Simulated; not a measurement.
Two isomers of C2H5BCl2: A = `CC(Cl)BCl`, B = `CCB(Cl)Cl`.

Isolated molecules relaxed with PBE0-D4/def2-TZVP; ΔE leaves out vibrations. CBS: MP2 limit from def2 TZ/QZ plus the TZ coupled-cluster correction, frozen cores. This one scheme is used for every species. DFT in def2-TZVPP. One conformer a species, not always the lowest. Close contacts that the SMILES don't draw, and that count in the energies: B···Cl 2.43 Å in `CC(Cl)BCl`.

Which isomer does CCSD(T)/CBS put lower? Give the gap. (An estimate is asked.)

Computed: B, by 35.2 kcal/mol.

Give E(B) − E(A) in kcal/mol with CCSD(T)/def2-TZVPP, BLYP-D4, MP2/def2-TZVPP, CCSD/def2-TZVPP, PBE0-D4, ωB97M-V, LDA (SPW92). (An estimate is asked.)

The calculation gave: CCSD(T)/def2-TZVPP -35.2, BLYP-D4 -33.6, MP2/def2-TZVPP -36.3, CCSD/def2-TZVPP -35.6, PBE0-D4 -35.6, ωB97M-V -35.7, LDA (SPW92) -35.5. None reverses the order clearly.

Does the order hold for the free energy at 298.15 K (harmonic terms from PBE0-D4)? (An estimate is asked.)

The calculation gave: Yes: G(B) − G(A) = -34.7 kcal/mol, for one conformer each. Modes under 60 cm⁻¹, often nearly free rotors, make the harmonic entropy too high.

Largest T1 diagnostic: 0.011.

From PBE to PBE0 (25 % exact exchange), in def2-TZVPP and without D4, E(B) − E(A) moves by −1.1 kcal/mol. At CCSD(T), def2-SVP lies −3.3 kcal/mol from the extrapolated value and def2-TZVPP −0.1 kcal/mol.

Wall times of runs on species here (10 atoms): BLYP-D4/def2-TZVPP single point (2 runs), 0.75 to 2 s each; CCSD(T)/def2-SVP single point (2 runs), 1.4 to 3.9 s each; PBE0-D4/def2-TZVP relaxation (2 runs), 13 to 32 s each; PBE0-D4/def2-TZVP vibrational analysis (2 runs), 52 s to 2.4 min each. They ran on 4 threads of AMD EPYC 9R45 or Arm Neoverse V1. The hosts were shared with other jobs. The program was a development build.
